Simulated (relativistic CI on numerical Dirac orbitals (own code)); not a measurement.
# Electric-dipole lines of Rn33+

Method of calculation: Dirac-Coulomb-Breit CI, separate exchange-only KLI orbitals for each configuration, model QED (radiative potential, 1s self-energy scaled to tabulated hydrogen-like ionisation energies), unscaled Slater integrals (own radial code, finite nucleus).

CI space (outside the closed core [Ar] 3d10): 4s2.4p6.4d10.4f7, 4s2.4p6.4d9.4f8, 4s2.4p6.4d10.4f6.5s, 4s2.4p6.4d10.4f5.5s2, 4s2.4p6.4d10.4f6.5p, 4s2.4p5.4d10.4f8, 4s.4p6.4d10.4f8, 4s2.4p6.4d10.4f6.6s, 4p6.4d10.4f9. Levels of other configurations are missing.

```csv
λ vac (Å),Lower,Upper,A (s⁻¹),E lower (eV),E upper (eV)
54.523,4s2.4p6.4d10.4f7 8S°_7/2 [1],4s2.4p6.4d10.4f6.5s 4G_5/2 [369],1.27e+06,0.000,227.399
56.262,4s2.4p6.4d10.4f7 8S°_7/2 [2],4s2.4p6.4d10.4f6.5s 4H_9/2 [370],4.48e+06,7.077,227.447
57.229,4s2.4p6.4d10.4f7 6I°_9/2 [4],4s2.4p6.4d10.4f6.5s 6G_7/2 [379],3.47e+06,11.827,228.474
57.415,4s2.4p6.4d10.4f7 8S°_7/2 [2],4s2.4p6.4d10.4f6.5s 4G_5/2 [349],4.16e+06,7.077,223.021
57.848,4s2.4p6.4d10.4f7 6I°_11/2 [8],4s2.4p6.4d10.4f6.5s 6H_9/2 [376],1.77e+06,13.936,228.263
58.023,4s2.4p6.4d10.4f7 6I°_7/2 [5],4s2.4p6.4d10.4f6.5s 6G_9/2 [361],2.47e+06,12.046,225.727
58.161,4s2.4p6.4d10.4f7 6I°_15/2 [10],4s2.4p6.4d10.4f6.5s 6K_13/2 [378],1.24e+06,15.228,228.402
58.219,4s2.4p6.4d10.4f7 6I°_15/2 [10],4s2.4p6.4d10.4f6.5s 4L_17/2 [374],1.58e+06,15.228,228.190
58.323,4s2.4p6.4d10.4f7 6I°_9/2 [4],4s2.4p6.4d10.4f6.5s 4H_7/2 [355],1.42e+06,11.827,224.408
58.828,4s2.4p6.4d10.4f7 6I°_9/2 [11],4s2.4p6.4d10.4f6.5s 4G_11/2 [364],2.85e+06,15.295,226.053
58.920,4s2.4p6.4d10.4f7 6H°_13/2 [21],4s2.4p6.4d10.4f6.5s 4I_13/2 [392],1.64e+06,19.710,230.137
59.008,4s2.4p6.4d10.4f7 6H°_13/2 [21],4s2.4p6.4d10.4f6.5s 6K_15/2 [386],1.72e+06,19.710,229.825
59.147,4s2.4p6.4d10.4f7 6I°_9/2 [4],4s2.4p6.4d10.4f6.5s 6F_11/2 [344],8.74e+05,11.827,221.448
60.461,4s2.4p6.4d10.4f7 6I°_7/2 [5],4s2.4p6.4d10.4f6.5s 6F_5/2 [337],1.91e+06,12.046,217.111
60.930,4s2.4p6.4d10.4f7 6P°_5/2 [3],4s2.4p6.4d10.4f6.5s 6F_3/2 [333],2.90e+06,11.061,214.548
60.937,4s2.4p6.4d10.4f7 6I°_11/2 [22],4s2.4p6.4d10.4f6.5s 8F_9/2 [350],2.75e+06,19.917,223.381
61.191,4s2.4p6.4d10.4f7 4L°_17/2 [45],4s2.4p6.4d10.4f6.5s 4L_17/2 [374],2.45e+06,25.572,228.190
61.536,4s2.4p6.4d10.4f7 6G°_11/2 [14],4s2.4p6.4d10.4f6.5s 6F_9/2 [341],1.11e+07,18.161,219.645
61.706,4s2.4p6.4d10.4f7 4D°_7/2 [12],4s2.4p6.4d10.4f6.5s 6F_5/2 [337],3.44e+06,16.183,217.111
61.727,4s2.4p6.4d10.4f7 6G°_13/2 [24],4s2.4p6.4d10.4f6.5s 6F_11/2 [344],2.57e+06,20.589,221.448
62.040,4s2.4p6.4d10.4f7 4G°_5/2 [13],4s2.4p6.4d10.4f6.5s 6F_5/2 [337],4.08e+06,17.266,217.111
62.077,4s2.4p6.4d10.4f7 6I°_11/2 [22],4s2.4p6.4d10.4f6.5s 6F_9/2 [341],2.97e+06,19.917,219.645
62.269,4s2.4p6.4d10.4f7 2L°_15/2 [90],4s2.4p6.4d10.4f6.5s 4K_15/2 [399],4.94e+06,32.133,231.244
62.358,4s2.4p6.4d10.4f7 2I°_11/2 [47],4s2.4p6.4d10.4f6.5s 6F_9/2 [356],4.65e+06,25.872,224.699
62.397,4s2.4p6.4d10.4f7 4F°_7/2 [25],4s2.4p6.4d10.4f6.5s 6F_9/2 [341],2.94e+06,20.944,219.645
62.726,4s2.4p6.4d10.4f7 6P°_5/2 [3],4s2.4p6.4d10.4f6.5s 8F_3/2 [329],2.32e+06,11.061,208.722
62.821,4s2.4p6.4d10.4f7 4L°_19/2 [66],4s2.4p6.4d10.4f6.5s 6L_19/2 [363],3.03e+06,28.546,225.907
63.210,4s2.4p6.4d10.4f7 4G°_9/2 [32],4s2.4p6.4d10.4f6.5s 6F_7/2 [340],3.42e+06,22.704,218.851
64.065,4s2.4p6.4d10.4f7 4I°_15/2 [28],4s2.4p6.4d10.4f6.5s 6G_13/2 [335],3.71e+06,22.059,215.588
64.860,4s2.4p6.4d10.4f7 6P°_3/2 [7],4s2.4p6.4d10.4f6.5s 6D_1/2 [328],9.12e+06,13.235,204.392
```

Terms are leading LS components. Brackets give the number of a level in order of energy, since labels repeat. The list gives strong lines, with weight on those to low levels, without lines whose two gauges differ by over a factor of 2.5, among the lowest 400 of 8566 levels, so that lines to higher ones, which can be the strongest, are missing. Levels whose partners in the same complex of configurations lie outside the list can be far off, and so can their lines. Rates are taken at the computed energies, electric ones in the length gauge.

At this charge energies of transitions that change n are usually good to better than 1 %, and those within a shell (Δn = 0) to a few per cent. Terms inside the open d or f shell come out 10 to 20 % too wide with unscaled integrals.

LS names give the leading component of a level, which can be under half, so a name can repeat, a term be missing and a line seem to break the LS rules.

The calculation behind this took 9.9 s on one thread (processor not recorded).
